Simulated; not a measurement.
Reactions of CH$_{8}$N$_{2}$Si (`CN[SiH2]N`).

Program: an electronic-structure code. Geometries: PBE0-D4/def2-TZVP. ΔE: electronic, gas phase. CBS: MP2 limit from def2 TZ/QZ plus the TZ coupled-cluster correction, frozen cores. This one scheme is used for every species. DFT in def2-TZVPP. def2 core potentials past Kr. For I, Se outer-core shells are correlated without core-valence functions, which leaves a few kJ/mol of doubt a bond. Scalar relativity is left out up to krypton. One conformer a species, not always the lowest.

```csv
reaction,CCSD(T)/CBS(def2) (kJ/mol)
`CN[SiH2]N` + `[SiH3]C[Se][SiH3]` → `CN[SiH2][SiH3]` + `NC[Se][SiH3]`,136
`CN[SiH2]N` + `C=N` → `C=N[SiH2]N` + CH₃NH₂,16
`CN[SiH2]N` + `[NH2][AlH][SeH]` → `N[SiH2][AlH][SeH]` + `CNN`,?
`CN[SiH2]N` + `CC(=N)O` → `C[SiH2]N` + `CNC(=N)O`,50
`CN[SiH2]N` + `CC(C)C(C)Cl` → `CC(Cl)[SiH2]N` + `CNC(C)C`,?
`CN[SiH2]N` + `NCB(O)[SeH]` → `CN[SiH2]CN` + `NB(O)[SeH]`,-24
`CN[SiH2]N` + `BCB(O)F` → `CN[SiH](N)O` + `BCBF`,21
`CN[SiH2]N` + HI → `N[SiH2]I` + CH₃NH₂,-37
`CN[SiH2]N` + `CCC(=N)N` → `N=C(N)[SiH2]N` + ethylmethylamine,?
`CN[SiH2]N` + `BO` → `BO[SiH2]N` + CH₃NH₂,-42
```

Q: Fill in the missing values. (Estimate.)

A: Computed: `CN[SiH2]N` + `[NH2][AlH][SeH]` → `N[SiH2][AlH][SeH]` + `CNN`: +326.1 kJ/mol; `CN[SiH2]N` + `CC(C)C(C)Cl` → `CC(Cl)[SiH2]N` + `CNC(C)C`: +96.0 kJ/mol; `CN[SiH2]N` + `CCC(=N)N` → `N=C(N)[SiH2]N` + ethylmethylamine: +106.7 kJ/mol.

Largest T1 diagnostic: 0.014, for `BO`.

Wall times of runs on species here (2 to 17 atoms): PBE0-D4/def2-TZVPP single point (29 runs), 0.35 to 4.8 s each on 2 to 4 threads, plus one NVIDIA H100 GPU for one of the runs; PBE0-D4/def2-TZVP vibrational analysis (20 runs), 3.6 s to 3.5 min each on 2 to 4 threads. They ran on various AMD EPYC, Arm Neoverse and Intel Xeon processors (where recorded). Some hosts and some GPUs were shared, so the times are rough. The program was a development build.
